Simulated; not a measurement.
Mean bond length (Å) of eight silicon and germanium compounds: PBE-D3(BJ) beside r2SCAN-D4, computed with an electronic-structure code for isolated molecules in the bases named; differences from unrounded values. The eight are the first of their class met in an unordered collection, after screening for sound electronic states; none was chosen by its value. Each level has its own optimised geometry.

```csv
molecule,basis,r2SCAN-D4
"C₃H₉FSi₂, SMILES [SiH3][C@H]1[C@](C1)([SiH3])F",def2-SVP,1.462
"C3H11NSi2, SMILES N1(CC[C@H]1[SiH3])[SiH3]",def2-SVP,1.424
"C2H9FOSi2, SMILES [SiH2](CO[SiH2]F)C",def2-SVP,1.426
"C4H8OSi, SMILES C[SiH]1CC(=O)C1",def2-SVP,1.370
"C3H6FNSi, SMILES F/C=C1/CN[SiH2]1",def2-SVP,1.384
"H6O3Si2, SMILES O[Si](O)(O)[SiH3]",def2-SVP,1.470
"Si(Cl)(F)2(SeH) (ClF2HSeSi), SMILES F[Si](F)(Cl)[SeH]",def2-SVP,1.793
"C3H9NSi2, SMILES CC1=N[C@@H]([SiH3])[SiH2]1",def2-SVP,1.458
```

Question: Estimate the PBE-D3(BJ) values and say how PBE-D3(BJ) differs from r2SCAN-D4 over the set. (The exact figures need the calculation; the answer reports its results.)

Answer: 
```
molecule                                               PBE-D3(BJ)  difference
-----------------------------------------------------  ----------  ----------
C₃H₉FSi₂, SMILES [SiH3][C@H]1[C@](C1)([SiH3])F              1.470       0.008
C3H11NSi2, SMILES N1(CC[C@H]1[SiH3])[SiH3]                  1.431       0.008
C2H9FOSi2, SMILES [SiH2](CO[SiH2]F)C                        1.436       0.010
C4H8OSi, SMILES C[SiH]1CC(=O)C1                             1.378       0.008
C3H6FNSi, SMILES F/C=C1/CN[SiH2]1                           1.391       0.007
H6O3Si2, SMILES O[Si](O)(O)[SiH3]                           1.481       0.011
Si(Cl)(F)2(SeH) (ClF2HSeSi), SMILES F[Si](F)(Cl)[SeH]       1.807       0.014
C3H9NSi2, SMILES CC1=N[C@@H]([SiH3])[SiH2]1                 1.467       0.008
```
PBE-D3(BJ) lies below r2SCAN-D4 in 0 and above it in 8 of the eight; the mean signed difference is 0.009 and the largest 0.014 Å.
